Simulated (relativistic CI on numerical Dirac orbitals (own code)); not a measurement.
## Radial parameters of Md62+

These numbers are calculated, not measured: Dirac-Coulomb-Breit CI, KLI orbitals optimised for each configuration, model QED (radiative potential, 1s self-energy scaled to tabulated hydrogen-like ionisation energies), unscaled Slater integrals (own radial code, finite nucleus).

Slater integrals F^k, G^k are unscaled and averaged over j, outside the closed core [Ar] 3d10; ζ comes from projecting the Hamiltonian with its Breit term on Σ l·s of the shell.

- 4s²4p⁶4d³: F^2(4d,4d) = 369710, F^4(4d,4d) = 251950, ζ(4d) = 307600 cm⁻¹; <r>(4d) = 0.2684, <r^2>(4d) = 0.08258 (bohr units).
- 4s²4p⁶4d²4f: F^2(4d,4d) = 369520, F^4(4d,4d) = 251820, ζ(4d) = 307320, F^2(4d,4f) = 374740, F^4(4d,4f) = 242330, G^1(4d,4f) = 355780, G^3(4d,4f) = 253720, G^5(4d,4f) = 189030, ζ(4f) = 67229 cm⁻¹; <r>(4d) = 0.2686, <r^2>(4d) = 0.08268, <r>(4f) = 0.2449, <r^2>(4f) = 0.0675 (bohr units).
- 4s²4p⁵4d⁴: ζ(4p) = 2.6683e+06, F^2(4d,4d) = 369660, F^4(4d,4d) = 251920, F^2(4p,4d) = 368450, G^1(4p,4d) = 451020, G^3(4p,4d) = 289490, ζ(4d) = 306910 cm⁻¹; <r>(4p) = 0.2678, <r^2>(4p) = 0.08173, <r>(4d) = 0.2684, <r^2>(4d) = 0.08259 (bohr units).

(1) Give the Racah parameters of the d shell in 4s²4p⁶4d³.

Averages of the first 10 configurations, taken without configuration mixing, which lowers the lowest level and can move excited configurations by several eV; other configurations of the list can lie among them:

| Configuration | Parity | States | Average energy above the lowest level (eV) |
| --- | --- | --- | --- |
| 4s²4p⁶4d³ | even | 120 | 175.2 |
| 4s²4p⁶4d²4f | odd | 630 | 547.3 |
| 4s²4p⁵4d⁴ | odd | 1260 | 675.1 |
| 4s4p⁶4d⁴ | even | 420 | 1207.3 |
| 4s4p⁶4d³4f | odd | 3360 | 1575.8 |
| 4s²4p⁶4d4f5s | odd | 280 | 1711.2 |
| 4s²4p⁶4d²5s | even | 90 | 1340.2 |
| 4s²4p⁶4d²5p | odd | 270 | 1577.3 |
| 4s²4p⁶4d²5d | even | 450 | 1811.1 |
| 4s²4p⁵4d³5s | odd | 1440 | 1837.4 |

Answers

(1) B = F²/49 − 5F⁴/441 = 4689 cm⁻¹ and C = 35F⁴/441 = 19996 cm⁻¹.

Cost: the calculation behind this needed 2.8 s of wall time on one thread of Arm Neoverse N1. The host was shared, so the time is rough.
